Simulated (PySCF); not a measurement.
O₂Ti, triplet, at a GFN2-xTB geometry (such geometries of metal compounds can be far from the true shape) (the triplet is an excited spin state: the TiO₂ molecule's ground state is a closed-shell singlet).

PySCF was given this input:
```python
from pyscf import gto, scf, dft

mol = gto.Mole()
mol.atom = '''
    Ti    0.08713546    0.01667738    0.10503988
    O     1.09419603    0.19006438   -1.18532302
    O    -1.33381854   -0.23592717    0.89646335
'''
mol.basis = 'aug-pcseg-1'
mol.spin = 2
mol.verbose = 4
mol.build()

mf = dft.UKS(mol)
mf.xc = 'blyp'
mf = mf.density_fit(auxbasis='def2-universal-jkfit')
mf.kernel()
mf.analyze()
```

Task: What does this run give for the <S^2>, number of basis functions, HOMO energy, nuclear repulsion energy, total energy, dipole moment?

Result: 
```
Property                            Value
-------------------------  --------------
<S^2>                               2.004
number of basis functions              93
HOMO energy                      -3.88 eV
nuclear repulsion energy      123.6629 Eh
total energy               -999.798172 Ha
dipole moment                      1.87 D
```

These values belong to the state on which the SCF converged, which isn't shown to be the lowest.

Task: Roughly what does it cost on one core?

Result: about 13 core-seconds (a rough figure).
